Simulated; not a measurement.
Consider the formal exchange of groups at the Si–S bond: `C[Si](F)([SiH3])S` + SiH₄ → `C[Si](F)([SiH3])[SiH3]` + H₂S.

Gas-phase electronic energies from the program, PBE0-D4/def2-TZVP geometries. CCSD(T)/CBS adds triple-zeta CCSD(T) − MP2 to the extrapolated MP2 energy (def2 sets, frozen cores). This one scheme is used for every species. DFT in def2-TZVPP. One conformer a species, not always the lowest.

```csv
species,PBE0-D4 energy (Eh)
`C[Si](F)([SiH3])S`,-1119.01962
SiH₄,-291.75788
`C[Si](F)([SiH3])[SiH3]`,-1011.48781
H₂S,-399.26288
```

Work out ΔE.

ΔE = (-1011.48781) + (-399.26288) − (-1119.01962) − (-291.75788) = 0.02681 Eh = +0.73 eV. CCSD(T)/CBS gives +0.80 eV.

Largest T1 diagnostic among the species: 0.013.

From PBE to PBE0 (25 % exact exchange), in def2-TZVPP and without D4, ΔE moves by +0.04 eV.

Wall-clock times of runs on species here: PBE0-D4/def2-TZVP relaxation (4 runs), 0.6 to 48 s each. They ran on 2 to 4 threads of AMD EPYC 7R13 or Arm Neoverse V2 (where recorded), plus one NVIDIA H100 GPU for one of the runs. Some shared hosts and GPUs; development build.
